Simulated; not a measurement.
Series Cu(amdMe)L: binding per atom (eV) at several levels, gas phase, relaxed structures. Binding counts from free atoms in the multiplicity of their measured ground term, without zero-point energy. Names give formal oxidation states. A dash marks a value that wasn't run or was left out as unsound. The structures are stationary points that may keep the symmetry of their start. Remarks come from the PBE and PBE0 runs and from stability tests at other levels; not every state was tested.

```csv
species,state,geometry,PBE-D4/def2-SVP,PBE-D4/def2-TZVP,r2SCAN-D4/def2-TZVP,PBE0-D4/def2-SVP,PBE0-D4/def2-TZVP,HSE06-D4/def2-TZVP,remarks
Cu(amdMe)(C2H4) (C6H13CuN2),singlet,PBE-D4/def2-SVP,4.25,4.18,4.08,4.15,4.08,4.08,restricted SCF unstable in HF
Cu(amdMe)(C3H6) (C7H15CuN2),singlet,PBE-D4/def2-SVP,4.27,4.20,4.10,4.18,4.11,4.11,restricted SCF unstable in HF
Cu(amdMe)(CNtBu) (C9H18CuN3),singlet,PBE-D4/def2-SVP,4.36,4.30,4.18,4.26,4.20,–,–
```

**Question.** Estimate the rows for Cu(amdMe)(C2H2) (C6H11CuN2) (singlet, r2SCAN-D4/def2-SVP geometry).

**Answer.** 
| species | state | geometry | PBE-D4/def2-SVP | PBE-D4/def2-TZVP | r2SCAN-D4/def2-TZVP | PBE0-D4/def2-SVP | PBE0-D4/def2-TZVP | HSE06-D4/def2-TZVP | remarks |
| --- | --- | --- | --- | --- | --- | --- | --- | --- | --- |
| Cu(amdMe)(C2H2) (C6H11CuN2) | singlet | r2SCAN-D4/def2-SVP | 4.33 | 4.26 | 4.14 | 4.21 | 4.14 | 4.15 | restricted SCF unstable in HF |

Run times: 53 timed runs behind this (inputs of 20 to 31 atoms) took 1.5 to 65 s of wall time each (median 6 s), on 2 to 4 threads of AMD EPYC 7R13 or Arm Neoverse V1, plus one NVIDIA H100 GPU for 39 of the runs. The hosts and some GPUs were shared, so the times are rough. The program was a development build.
